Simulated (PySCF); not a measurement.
## A survey of 17O NMR shifts

PySCF 2.14.0 with density-fitted response routines calculation with GIAO PBE0/pcSseg-1 shieldings and geometry from GFN2-xTB; rapidly exchanging positions averaged, non-relativistic, in vacuum, one computed conformer.

Shieldings were converted by a linear fit to measured shifts: 17O (scatter 10.7 ppm rms, 12.2 ppm with the 3 outliers that the fit left out vs liquid water, solution or neat liquid). Occasional misses reach two or three times the rms, and more in compound classes unlike the fitted ones.

Q: Give the 17O shifts of `C=CNC(=O)/C=C/OC`, `C=C(CC)C(=O)C(N)=O`.

A: 
```json
{"compound": "[CH2:1]=[CH:2][NH:3][C:4](=[O:5])/[CH:6]=[CH:7]/[O:8][CH3:9]", "environment": "O5: amide-type carbonyl oxygen", "δ (ppm)": "297.0"}
{"compound": "[CH2:1]=[CH:2][NH:3][C:4](=[O:5])/[CH:6]=[CH:7]/[O:8][CH3:9]", "environment": "O8: ether oxygen", "δ (ppm)": "82.5"}
{"compound": "[CH2:1]=[C:2]([CH2:3][CH3:4])[C:5](=[O:6])[C:7]([NH2:8])=[O:9]", "environment": "O6: ketone oxygen", "δ (ppm)": "537.3"}
{"compound": "[CH2:1]=[C:2]([CH2:3][CH3:4])[C:5](=[O:6])[C:7]([NH2:8])=[O:9]", "environment": "O9: amide-type carbonyl oxygen", "δ (ppm)": "310.5"}
```

Q: Match the shifts 542.1, 506.8, 467.3 ppm to `CC#C/C=C/C(=O)C(F)(F)F`, `N#Cc1csc(C(=O)Cl)c1`, `C=CC(=O)/C=C\F`.

A: 542.1: C=CC(=O)/C=C\F (ketone oxygen); 506.8: CC#C/C=C/C(=O)C(F)(F)F (ketone oxygen); 467.3: N#Cc1csc(C(=O)Cl)c1 (carbonyl oxygen).

In solution the two oxygens of a carboxylic acid give one averaged line by proton exchange, and hydrogen bonding shields acid and N–H amide carbonyl oxygens by tens of ppm; neither is in these numbers.

Time and hardware: 5 timed runs behind this (PBE0/pcSseg-1 NMR shielding; inputs of 12 to 18 atoms) took 13 to 62 s of wall time each (median 33 s), on one thread of Arm Neoverse V1 or Arm Neoverse V2 (where recorded). Some hosts were shared with other jobs, which can slow a run.
